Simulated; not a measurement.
C$_{2}$H$_{5}$AlCl$_{2}$, closed shell: at a first-order saddle point.

in.yaml

```yaml
crystal:
  periodic: [false, false, false]
  atoms:
    - {symbol: Al, position_ang: [-0.205423, -1.109752, 0.351150]}
    - {symbol: H, position_ang: [1.344527, -0.816297, -0.149259]}
    - {symbol: Cl, position_ang: [-1.198118, -2.364413, -1.009446]}
    - {symbol: Cl, position_ang: [-0.262881, -1.450718, 2.422778]}
    - {symbol: C, position_ang: [-0.633321, 0.899015, -0.066953]}
    - {symbol: C, position_ang: [0.718000, 0.783297, -0.403722]}
    - {symbol: H, position_ang: [-1.376054, 0.890680, -0.855899]}
    - {symbol: H, position_ang: [-0.904090, 1.352102, 0.879314]}
    - {symbol: H, position_ang: [1.026351, 0.681115, -1.438029]}
    - {symbol: H, position_ang: [1.490908, 1.135072, 0.270165]}
basis:
  gaussian: {orbitals: "def2-QZVPP.json"}
correlation: {method: mp2}
```

The basis file named in the input lies beside it (Basis Set Exchange, JSON).

Launched with

```bash
dft run in.yaml --threads 4 --pin off --events-out ev --progress --plain --max-ram 9574MiB
```

What the program printed:

```
Functional definition: HF
  name "HF"
  cite "Fock, Z. Phys. 61, 126 (1930) doi:10.1007/BF01340294"
  parent pbe
  exchange = exact_x
  correlation = 0
2782 factors; integrals over basis functions are off by at most 7.2e-4 eV
mean field evaluation 1: about -33732.2068 eV, gradient 3.2e1 eV
mean field evaluation 2: about -33732.3525 eV, gradient 3.2e1 eV
mean field evaluation 4: about -33735.3285 eV, gradient 3.2e0 eV
mean field evaluation 8: about -33735.3775 eV, gradient 2.2e-1 eV
mean field -33735.37780267 eV, -1239.7522675878 hartree, gradient 2.3e-6 eV, S^2 0.000000; 0 other end points of the search recorded, 0 dependent functions left out
17 core orbitals not correlated: weight in the atoms' cores, before any rotation towards them, 1.000 or more for the frozen orbitals, at most 0.000 for the correlated occupied ones
reference -33735.37780267 eV, -1239.7522675878 hartree; 15, 15 occupied and 442, 442 virtual orbitals, 2782 factors
second order -23.73167786 eV of doubles, -0.00000000 eV of singles
Total energy: -33759.10948054 eV, -1240.6243906634 hartree
```

Hardware: 4 CPU threads of an Intel Xeon Platinum 8488C, shared host. Wall time 17 s; peak host memory 3 GiB.
